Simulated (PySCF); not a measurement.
A geometry optimisation, step by step.

Compound: C4H8N2OSi.
Bonds: C1–N2, N2–C3, C3–O4 (double), N2–Si5, Si5–C6, C6–C7, C7–N8 (triple). Hydrogens: H9, H10, H11 on C1; H12 on C3; H13, H14 on Si5; H15, H16 on C6.

Method: B3LYP/def2-SV(P) geometry optimisation, gas phase in PySCF; density fitting, grid level 1; the optimiser is geomeTRIC in internal coordinates, started from a GFN2-xTB structure. 11 of its 13 geometries are shown. The frame can shift and turn from step to step; on so coarse a grid that alone can change the energy by a few meV, and forces under 0.02 eV/Å are noise.

Step 0: E = -17173.9083 eV, largest atomic force 2.087 eV/Å
```
atom  x, y, z in Å  |  force x, y, z in eV/Å
C1      1.156   -0.190    2.007   -0.046  -0.149  -0.014
N2      0.909   -0.179    0.589   -0.488  -0.112   0.555
C3      1.858    0.092   -0.304    0.491   0.191  -0.427
O4      1.613    0.015   -1.492    0.280   0.105  -1.022
Si5    -0.571   -0.690   -0.246   -0.048   0.618   0.043
C6     -1.316    0.770   -1.231    0.352  -0.339   0.182
C7     -2.634    0.431   -1.661    0.733   0.358   0.210
N8     -3.690    0.140   -1.993   -1.914  -0.585  -0.592
H9      1.394   -1.200    2.348    0.120  -0.384   0.332
H10     0.269    0.154    2.535   -0.321   0.187   0.372
H11     1.992    0.468    2.245    0.334   0.282   0.180
H12     2.843    0.391    0.088    0.480   0.133   0.173
H13    -1.454   -0.986    0.888   -0.450  -0.170   0.285
H14    -0.301   -1.865   -1.059   -0.090  -0.528  -0.380
H15    -1.370    1.672   -0.618    0.154   0.317   0.332
H16    -0.704    0.986   -2.108    0.412   0.077  -0.230
```

Step 1: E = -17174.0924 eV, largest atomic force 0.291 eV/Å
```
atom  x, y, z in Å  |  force x, y, z in eV/Å
C1      1.206   -0.169    1.981    0.010   0.019   0.083
N2      0.937   -0.155    0.545   -0.022  -0.011  -0.162
C3      1.936    0.153   -0.347    0.139   0.059   0.245
O4      1.801    0.133   -1.553   -0.128  -0.014  -0.030
Si5    -0.613   -0.688   -0.172   -0.016  -0.057  -0.285
C6     -1.392    0.700   -1.234    0.068   0.117   0.099
C7     -2.738    0.373   -1.675    0.046  -0.032   0.013
N8     -3.807    0.072   -2.008   -0.077  -0.022  -0.014
H9      1.448   -1.183    2.352    0.003  -0.008  -0.005
H10     0.330    0.197    2.542    0.019   0.022  -0.004
H11     2.058    0.494    2.214   -0.006  -0.011  -0.011
H12     2.905    0.441    0.140   -0.094  -0.032  -0.039
H13    -1.513   -0.985    0.977    0.043   0.007   0.065
H14    -0.414   -1.893   -1.023   -0.013  -0.021   0.062
H15    -1.412    1.633   -0.639    0.003  -0.005  -0.042
H16    -0.737    0.877   -2.106    0.024  -0.010   0.025
```

Step 2: E = -17174.0835 eV, largest atomic force 0.654 eV/Å
```
atom  x, y, z in Å  |  force x, y, z in eV/Å
C1      1.202   -0.173    1.984   -0.018  -0.011   0.041
N2      0.933   -0.159    0.547    0.281   0.016   0.444
C3      1.928    0.163   -0.340   -0.645  -0.093   0.052
O4      1.714    0.141   -1.535    0.426   0.102  -0.398
Si5    -0.610   -0.695   -0.182    0.047   0.015  -0.186
C6     -1.376    0.703   -1.236   -0.012   0.039   0.027
C7     -2.723    0.375   -1.678   -0.003   0.002  -0.009
N8     -3.793    0.074   -2.010   -0.011  -0.010   0.003
H9      1.446   -1.187    2.355   -0.008  -0.001   0.007
H10     0.328    0.196    2.547    0.007   0.012   0.006
H11     2.054    0.490    2.214    0.005  -0.006   0.004
H12     2.907    0.456    0.116   -0.058  -0.034  -0.058
H13    -1.497   -0.988    0.979    0.014   0.006   0.026
H14    -0.413   -1.908   -1.021   -0.019  -0.017   0.031
H15    -1.393    1.637   -0.644   -0.003  -0.007  -0.007
H16    -0.715    0.874   -2.104   -0.005  -0.013   0.018
```

Step 4: E = -17174.0998 eV, largest atomic force 0.058 eV/Å
```
atom  x, y, z in Å  |  force x, y, z in eV/Å
C1      1.201   -0.174    1.983   -0.022   0.007   0.004
N2      0.931   -0.161    0.546    0.051  -0.001   0.019
C3      1.922    0.165   -0.341   -0.021  -0.054  -0.001
O4      1.769    0.148   -1.547   -0.009   0.028  -0.016
Si5    -0.612   -0.695   -0.189    0.004  -0.003  -0.009
C6     -1.380    0.706   -1.236    0.003  -0.002   0.003
C7     -2.728    0.375   -1.674   -0.003   0.003  -0.011
N8     -3.799    0.069   -2.000    0.009  -0.001   0.006
H9      1.437   -1.189    2.356   -0.011  -0.001  -0.001
H10     0.331    0.204    2.545    0.003   0.007   0.007
H11     2.059    0.482    2.210    0.005  -0.010  -0.003
H12     2.892    0.451    0.135    0.001   0.026   0.000
H13    -1.493   -0.986    0.978   -0.002   0.002  -0.001
H14    -0.421   -1.913   -1.022   -0.004  -0.002   0.003
H15    -1.395    1.639   -0.644   -0.002  -0.003   0.003
H16    -0.721    0.876   -2.105   -0.001   0.003  -0.005
```

Step 5: E = -17174.1005 eV, largest atomic force 0.049 eV/Å
```
atom  x, y, z in Å  |  force x, y, z in eV/Å
C1      1.200   -0.178    1.986   -0.001   0.011  -0.018
N2      0.934   -0.165    0.548   -0.013  -0.026  -0.040
C3      1.918    0.169   -0.342    0.043   0.021   0.002
O4      1.760    0.157   -1.549   -0.030  -0.005   0.016
Si5    -0.610   -0.696   -0.191    0.006   0.001   0.040
C6     -1.376    0.707   -1.236    0.004  -0.017  -0.020
C7     -2.724    0.375   -1.675    0.007   0.007   0.006
N8     -3.794    0.067   -2.000   -0.005  -0.002  -0.003
H9      1.421   -1.196    2.360   -0.009  -0.003   0.005
H10     0.333    0.212    2.544    0.003   0.007   0.008
H11     2.066    0.467    2.213    0.008  -0.010  -0.001
H12     2.888    0.464    0.128   -0.005   0.003   0.012
H13    -1.490   -0.984    0.978   -0.006   0.001  -0.006
H14    -0.424   -1.918   -1.020    0.003   0.003  -0.006
H15    -1.391    1.640   -0.643   -0.004   0.001   0.005
H16    -0.717    0.877   -2.106   -0.002   0.008   0.001
```

Step 6: E = -17174.1011 eV, largest atomic force 0.083 eV/Å
```
atom  x, y, z in Å  |  force x, y, z in eV/Å
C1      1.201   -0.182    1.987   -0.008   0.002  -0.008
N2      0.935   -0.169    0.549   -0.030  -0.027  -0.035
C3      1.916    0.172   -0.340    0.041   0.061  -0.038
O4      1.756    0.165   -1.547   -0.015  -0.017   0.034
Si5    -0.610   -0.696   -0.192    0.010  -0.003   0.047
C6     -1.375    0.708   -1.237    0.008  -0.014  -0.021
C7     -2.722    0.374   -1.679    0.009   0.002   0.014
N8     -3.790    0.064   -2.005   -0.010  -0.001  -0.008
H9      1.404   -1.203    2.363   -0.008  -0.004   0.006
H10     0.343    0.226    2.546    0.003   0.008   0.005
H11     2.080    0.447    2.210    0.005  -0.010   0.000
H12     2.884    0.475    0.130   -0.008  -0.014   0.008
H13    -1.493   -0.983    0.975   -0.002   0.001  -0.005
H14    -0.427   -1.919   -1.020    0.006   0.004  -0.008
H15    -1.393    1.639   -0.642   -0.003   0.004   0.003
H16    -0.715    0.881   -2.106    0.000   0.007   0.005
```

Step 7: E = -17174.1021 eV, largest atomic force 0.102 eV/Å
```
atom  x, y, z in Å  |  force x, y, z in eV/Å
C1      1.199   -0.195    1.991    0.014  -0.001   0.001
N2      0.940   -0.179    0.553   -0.101  -0.004  -0.012
C3      1.909    0.188   -0.338    0.049   0.032  -0.062
O4      1.737    0.185   -1.544    0.028   0.005   0.051
Si5    -0.607   -0.697   -0.195    0.009  -0.028   0.026
C6     -1.369    0.711   -1.237    0.002   0.006  -0.009
C7     -2.711    0.371   -1.688    0.003  -0.012   0.023
N8     -3.775    0.052   -2.019   -0.014   0.006  -0.013
H9      1.332   -1.223    2.376   -0.003  -0.003  -0.002
H10     0.371    0.275    2.548    0.004   0.012  -0.007
H11     2.120    0.373    2.208    0.006  -0.005   0.003
H12     2.875    0.506    0.128   -0.013  -0.020  -0.002
H13    -1.497   -0.983    0.968    0.008   0.001   0.003
H14    -0.425   -1.918   -1.024    0.007   0.005  -0.008
H15    -1.398    1.636   -0.632   -0.002   0.008  -0.004
H16    -0.707    0.897   -2.100    0.004  -0.002   0.012
```

Step 8: E = -17174.1035 eV, largest atomic force 0.101 eV/Å
```
atom  x, y, z in Å  |  force x, y, z in eV/Å
C1      1.198   -0.200    1.988   -0.013  -0.021   0.027
N2      0.939   -0.184    0.551   -0.052   0.018   0.002
C3      1.911    0.195   -0.333    0.008   0.047  -0.089
O4      1.745    0.204   -1.539    0.030  -0.006   0.038
Si5    -0.607   -0.698   -0.199    0.010  -0.026   0.025
C6     -1.371    0.712   -1.236   -0.005   0.013   0.009
C7     -2.710    0.369   -1.691   -0.001  -0.016   0.012
N8     -3.773    0.046   -2.026   -0.004   0.009  -0.008
H9      1.283   -1.231    2.381   -0.004   0.001   0.000
H10     0.395    0.313    2.544    0.004   0.009  -0.005
H11     2.146    0.324    2.200    0.000  -0.004   0.002
H12     2.872    0.513    0.141    0.000  -0.026  -0.004
H13    -1.497   -0.988    0.963    0.010  -0.003   0.004
H14    -0.424   -1.917   -1.032    0.007   0.007  -0.009
H15    -1.407    1.633   -0.625    0.003   0.003  -0.006
H16    -0.707    0.908   -2.095    0.006  -0.005   0.004
```

Step 10: E = -17174.1066 eV, largest atomic force 0.055 eV/Å
```
atom  x, y, z in Å  |  force x, y, z in eV/Å
C1      1.186   -0.207    1.981    0.005  -0.003   0.011
N2      0.943   -0.186    0.540    0.026   0.037   0.006
C3      1.922    0.211   -0.333   -0.027  -0.031   0.036
O4      1.766    0.247   -1.538   -0.005   0.003  -0.028
Si5    -0.598   -0.704   -0.208   -0.002  -0.006  -0.021
C6     -1.382    0.718   -1.215   -0.018   0.005   0.025
C7     -2.713    0.363   -1.688   -0.001   0.003  -0.012
N8     -3.768    0.036   -2.042    0.006   0.003   0.006
H9      1.116   -1.231    2.392   -0.003   0.004  -0.005
H10     0.467    0.432    2.523    0.000  -0.001  -0.001
H11     2.201    0.172    2.189    0.000   0.000   0.000
H12     2.883    0.504    0.157    0.009   0.004  -0.002
H13    -1.477   -1.027    0.953    0.003  -0.011   0.000
H14    -0.400   -1.900   -1.069   -0.002   0.004  -0.003
H15    -1.439    1.624   -0.584    0.005  -0.003  -0.003
H16    -0.714    0.945   -2.064    0.003  -0.007  -0.008
```

Step 11: E = -17174.1069 eV, largest atomic force 0.050 eV/Å
```
atom  x, y, z in Å  |  force x, y, z in eV/Å
C1      1.185   -0.204    1.980    0.004   0.004  -0.003
N2      0.944   -0.183    0.539    0.025   0.021   0.007
C3      1.923    0.209   -0.335   -0.016  -0.028   0.038
O4      1.767    0.244   -1.540   -0.009   0.003  -0.024
Si5    -0.597   -0.705   -0.210   -0.001   0.000  -0.018
C6     -1.385    0.719   -1.209   -0.010  -0.001   0.012
C7     -2.715    0.365   -1.685    0.001   0.007  -0.007
N8     -3.770    0.040   -2.042    0.002  -0.001   0.004
H9      1.104   -1.226    2.393   -0.001   0.001   0.000
H10     0.472    0.444    2.520    0.000  -0.001   0.001
H11     2.204    0.166    2.189    0.000  -0.001  -0.003
H12     2.887    0.496    0.153    0.004   0.006  -0.001
H13    -1.471   -1.040    0.951   -0.001  -0.008  -0.001
H14    -0.394   -1.896   -1.079   -0.001   0.002  -0.001
H15    -1.443    1.622   -0.575    0.003  -0.001  -0.001
H16    -0.717    0.949   -2.057    0.000  -0.003  -0.004
```

Step 12: E = -17174.1071 eV, largest atomic force under 0.02 eV/Å
```
atom  x, y, z in Å  |  force x, y, z in eV/Å
C1      1.185   -0.200    1.979    0.004   0.011  -0.013
N2      0.944   -0.182    0.538    0.001  -0.008   0.009
C3      1.923    0.204   -0.338    0.004  -0.006   0.011
O4      1.764    0.236   -1.544   -0.005   0.002  -0.004
Si5    -0.594   -0.709   -0.213    0.000   0.003  -0.005
C6     -1.389    0.720   -1.200    0.002  -0.005  -0.004
C7     -2.718    0.369   -1.679   -0.001   0.006   0.002
N8     -3.773    0.047   -2.038   -0.001  -0.002   0.001
H9      1.093   -1.219    2.396    0.001  -0.002   0.001
H10     0.479    0.457    2.516    0.000  -0.001   0.002
H11     2.208    0.160    2.186    0.001  -0.001   0.001
H12     2.889    0.490    0.147   -0.002   0.003  -0.001
H13    -1.465   -1.059    0.946   -0.003  -0.002  -0.002
H14    -0.386   -1.891   -1.092    0.002   0.001   0.000
H15    -1.446    1.620   -0.561    0.001   0.002   0.002
H16    -0.722    0.956   -2.047   -0.003   0.002   0.000
```

Q: Summarise the path.

A: The energy falls by 19.18 kJ/mol from step 0 to step 12; nine tenths of that is first reached at step 1. It rises by more than 0.2 meV at step 2. The largest force goes from 2.087 to under 0.02 eV/Å. Among the bonds N2–C3 changes most, from 1.331 to 1.369 Å; the atoms move by 0.185 Å rms after alignment.

Q: Follow the three bonds and two angles with the largest change from start to end.

A: 
| step | E above end (kJ/mol) | largest force (eV/Å) | N2–C3 (Å) | Si5–H14 (Å) | C6–C7 (Å) | C3–N2–Si5 (°) | C1–N2–Si5 (°) |
| --- | --- | --- | --- | --- | --- | --- | --- |
| 0 | 19.18 | 2.087 | 1.331 | 1.454 | 1.427 | 109.8 | 127.2 |
| 1 | 1.42 | 0.291 | 1.374 | 1.489 | 1.454 | 115.9 | 123.4 |
| 2 | 2.28 | 0.654 | 1.371 | 1.488 | 1.455 | 115.6 | 123.8 |
| 3 | 0.77 | 0.141 | 1.370 | 1.488 | 1.456 | 115.4 | 123.8 |
| 4 | 0.70 | 0.058 | 1.369 | 1.488 | 1.456 | 115.4 | 124.0 |
| 5 | 0.64 | 0.049 | 1.369 | 1.488 | 1.456 | 115.1 | 124.0 |
| 6 | 0.59 | 0.083 | 1.368 | 1.488 | 1.456 | 115.0 | 124.1 |
| 7 | 0.48 | 0.102 | 1.367 | 1.488 | 1.456 | 114.7 | 124.0 |
| 8 | 0.36 | 0.101 | 1.367 | 1.488 | 1.456 | 115.0 | 124.1 |
| 9 | 0.17 | 0.044 | 1.368 | 1.488 | 1.456 | 115.4 | 123.8 |
| 10 | 0.05 | 0.055 | 1.370 | 1.488 | 1.456 | 115.7 | 123.4 |
| 11 | 0.02 | 0.050 | 1.370 | 1.488 | 1.456 | 115.6 | 123.4 |
| 12 | 0.00 | under 0.02 | 1.369 | 1.488 | 1.456 | 115.4 | 123.5 |

What follows is the cost of the whole optimisation. Time: 76 s wall; peak memory 0.60 GiB. Hardware: one thread of an Arm Neoverse V1, no GPU, shared host with 64 logical CPUs at a one-minute load of 12.
